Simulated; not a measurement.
A set of 12 reactions (ligand exchange), with CCSD(T)/CBS values in kJ/mol:

| reaction | ΔE |
| --- | --- |
| `[CH3][Zn][N](C)C` + NH₃ → `[CH3][Zn][NH2]` + `CNC` | -8.4 |
| `F[Si](Cl)(Cl)[O][GeH3]` + `CC#CO` → `CC#C[O][GeH3]` + `O[Si](F)(Cl)Cl` | 9.3 |
| `B[CH2][SnH2][CH3]` + `CC(N)O` → `BNC(C)O` + `[CH3][SnH2][CH3]` | -114.1 |
| `[BH2][Zn][NH2]` + `CCNC(C)(C)C` → `BN(CC)C(C)(C)C` + `[NH2][ZnH]` | -170.8 |
| `[SiH3][SiH2]Cl` + `[OH][Al]([OH])[SH]` → `[OH][Al]([SH])[O][SiH3]` + `[SiH3]Cl` | -110.8 |
| `[SiH3][SiH2]Cl` + `C[O][Sc]([OH])[Cl]` → `C[O][Sc]([Cl])[O][SiH3]` + `[SiH3]Cl` | -112.4 |
| `B[SiH](B)F` + NH₃ → `BN` + `B[SiH2]F` | -162.6 |
| `[BH2][AlH][S]C` + `[CH2]1[NH][AlH]1` → `B[N]1[CH2][AlH]1` + `C[S][AlH2]` | -169.5 |
| `CBC#CCC` + `NCS` → `CBSCN` + `C#CCC` | -56.1 |
| `CO[SiH](Cl)C#N` + `O[SiH3]` → `CO[SiH](Cl)O[SiH3]` + `C#N` | -95.2 |
| `[BH2][AlH][S]C` + `S[CH2][GeH3]` → `BS[CH2][GeH3]` + `C[S][AlH2]` | -139.2 |
| `B[CH2][SnH2][CH3]` + `N[SiH2]CO` → `BN[SiH2]CO` + `[CH3][SnH2][CH3]` | -94.9 |

Gas-phase electronic energies from the program, PBE0-D4/def2-TZVP geometries. CBS: MP2 limit from def2 TZ/QZ plus the TZ coupled-cluster correction, frozen cores. This one scheme is used for every species. Functionals use def2-TZVPP. Elements past krypton have def2 core potentials. For Ge, Sc, Sn outer-core shells are correlated without core-valence functions, which leaves a few kJ/mol of doubt a bond. Scalar relativity is left out up to krypton. One conformer a species, not always the lowest.

Q: Give the mean, mean absolute and largest difference (level minus CCSD(T)/CBS, kJ/mol) for: PBE-D4, ωB97X-V, PBE, r2SCAN, PBE0, HF/def2-TZVPP, SCS-MP2/def2-TZVPP, CCSD/def2-TZVPP, CCSD(T)/def2-TZVPP, HF/def2-QZVPP, MP2/def2-QZVPP, SCS-MP2/def2-QZVPP, HF/CBS(def2), CCSD/CBS(def2). (Estimate.)

A: The calculation gave: 
```json
{"level": "PBE-D4", "mean": "6.2", "mean absolute": "8.0", "largest": "28.7"}
{"level": "ωB97X-V", "mean": "0.2", "mean absolute": "2.7", "largest": "6.1"}
{"level": "PBE", "mean": "6.4", "mean absolute": "8.6", "largest": "27.5"}
{"level": "r2SCAN", "mean": "0.5", "mean absolute": "3.7", "largest": "8.7"}
{"level": "PBE0", "mean": "4.2", "mean absolute": "5.7", "largest": "19.1"}
{"level": "HF/def2-TZVPP", "mean": "-6.0", "mean absolute": "14.7", "largest": "-31.7"}
{"level": "SCS-MP2/def2-TZVPP", "mean": "-4.9", "mean absolute": "5.6", "largest": "-14.4"}
{"level": "CCSD/def2-TZVPP", "mean": "-1.4", "mean absolute": "2.9", "largest": "-6.4"}
{"level": "CCSD(T)/def2-TZVPP", "mean": "-1.4", "mean absolute": "2.0", "largest": "-4.3"}
{"level": "HF/def2-QZVPP", "mean": "-6.3", "mean absolute": "15.5", "largest": "-34.2"}
{"level": "MP2/def2-QZVPP", "mean": "-4.1", "mean absolute": "5.0", "largest": "-9.9"}
{"level": "SCS-MP2/def2-QZVPP", "mean": "-4.3", "mean absolute": "4.8", "largest": "-13.7"}
{"level": "HF/CBS(def2)", "mean": "-6.4", "mean absolute": "15.6", "largest": "-34.6"}
{"level": "CCSD/CBS(def2)", "mean": "0.0", "mean absolute": "2.6", "largest": "4.9"}
```

The largest T1 diagnostic in the set is 0.016, for `[NH2][ZnH]` (customary mark 0.02).

CCSD(T)/CBS is a level of theory with its own doubt, and the functionals carry their triple-zeta basis error, so these figures describe this set and don't rank the functionals.

Wall-clock times of runs on species here (3 to 24 atoms): PBE-D4/def2-TZVPP single point (41 runs), 0.35 to 19 s each on 2 to 4 threads, plus one NVIDIA H100 GPU for 5 of the runs; PBE0-D4/def2-TZVPP single point (41 runs), 0.3 to 19 s each on 2 to 4 threads, plus one NVIDIA H100 GPU for 5 of the runs; CCSD(T)/def2-QZVPP single point (6 runs), 3.6 to 75 s each on 2 to 3 threads, plus one NVIDIA H100 GPU for 2 of the runs; MP2/def2-QZVPP single point (31 runs), 4.3 s to 1.7 min each on 2 to 4 threads, plus one NVIDIA H100 GPU for 4 of the runs; CCSD(T)/def2-TZVPP single point (37 runs), 0.6 s to 20 min each on 2 to 4 threads, plus one NVIDIA H100 GPU for 7 of the runs; PBE0-D4/def2-TZVP vibrational analysis (30 runs), 3.6 s to 7 min each on 2 to 4 threads, plus one NVIDIA H100 GPU for 3 of the runs. They ran on various AMD EPYC, Arm Neoverse and Intel Xeon processors (where recorded). Some hosts and some GPUs were shared with other jobs. The program was a development build.
